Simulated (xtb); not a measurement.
disilazane (H7NSi2), singlet, from a rough starting geometry.

Input for xtb:
```
$ xtb mol.xyz --gfn 2 --opt vtight --json

# file mol.xyz
10

Si     1.50807595    -0.27617317     0.35800683
N      0.07491018    -0.10230037    -0.54453780
Si    -1.49588018     0.31952672    -0.12180940
H      2.58206525    -0.43393770    -0.59329446
H      1.63831845     0.92794739     1.17664914
H      1.45155465    -1.47270508     1.29435863
H      0.14645126    -0.57942911    -1.47714861
H     -2.23536037    -0.68895104     0.63358210
H     -2.29802927     0.65506962    -1.37695936
H     -1.38867309     1.60460917     0.72916173
```

Problem. Give the HOMO-LUMO gap at the level GFN2-xTB (xtb 6.7.1).

Solution. 5.05 eV

Problem. Estimate the total energy at the end of the optimisation that GFN2-xTB returns for this input.

Solution. -9.9951 Eh

Problem. Predict the dipole moment from GFN2-xTB.

Solution. 0.57 D
